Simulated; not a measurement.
Reactions of CH10BNSi2, SMILES `BN(C)[SiH2][SiH3]`.

Isolated molecules relaxed with PBE0-D4/def2-TZVP; ΔE leaves out vibrations. CCSD(T)/CBS is the MP2 limit (def2-TZVPP, def2-QZVPP) plus CCSD(T) − MP2 in def2-TZVPP, frozen cores. DFT in def2-TZVPP. For Ga, Ge, Se outer-core shells are correlated without core-valence functions, which leaves a few kJ/mol of doubt a bond. Scalar relativity is left out up to krypton. One conformer a species, not always the lowest.

| reaction | PBE0-D4 (kcal/mol) | CCSD(T)/CBS(def2) (kcal/mol) |
| --- | --- | --- |
| `BN(C)[SiH2][SiH3]` + `O[SiH2]O` → `O[SiH2]O[SiH2][SiH3]` + `BNC` | -14.5 | -14.5 |
| `BN(C)[SiH2][SiH3]` + `O=C(O)O` → `O=C(O)O[SiH2][SiH3]` + `BNC` | -9.9 | -10.7 |
| `BN(C)[SiH2][SiH3]` + `CS[SiH2]O` → `O[SiH2]S[SiH2][SiH3]` + `BN(C)C` | -5.9 | -4.4 |
| `BN(C)[SiH2][SiH3]` + `[SiH3][GaH][SH]` → `[SiH3][S][GaH][SiH3]` + `BN(C)[SiH3]` | -12.0 | -14.3 |
| `BN(C)[SiH2][SiH3]` + `[CH3][Al]([CH3])[NH2]` → `B[NH][Al]([CH3])[CH3]` + `CN[SiH2][SiH3]` | 4.1 | 5.2 |
| `BN(C)[SiH2][SiH3]` + `N[SiH](F)[SiH2]F` → `BN(C)[SiH2]F` + `N[SiH](F)[SiH2][SiH3]` | -9.1 | -9.2 |
| `BN(C)[SiH2][SiH3]` + `O[SiH2]F` → `F[SiH2]O[SiH2][SiH3]` + `BNC` | -14.3 | -14.5 |
| `BN(C)[SiH2][SiH3]` + `OCF` → `FCO[SiH2][SiH3]` + `BNC` | -9.1 | -9.2 |
| `BN(C)[SiH2][SiH3]` + `NC[SeH]` → `CNC[SeH]` + `BN[SiH2][SiH3]` | -0.7 | -0.5 |
| `BN(C)[SiH2][SiH3]` + `[OH][GeH]` → `[SiH3][O][GeH]` + `BN(C)[SiH3]` | -17.3 | -21.7 |

Largest T1 diagnostic: 0.016, for `[OH][GeH]`.

Wall-clock times of runs on species here (4 to 15 atoms): CCSD(T)/def2-QZVPP single point, 2 s on one NVIDIA H100 GPU, with 2 threads; PBE0-D4/def2-TZVP vibrational analysis (17 runs), 14 s to 5 min each on 2 to 4 threads. They ran on various AMD EPYC, Arm Neoverse and Intel Xeon processors (where recorded). Some hosts and some GPUs were shared with other jobs. The program was a development build.
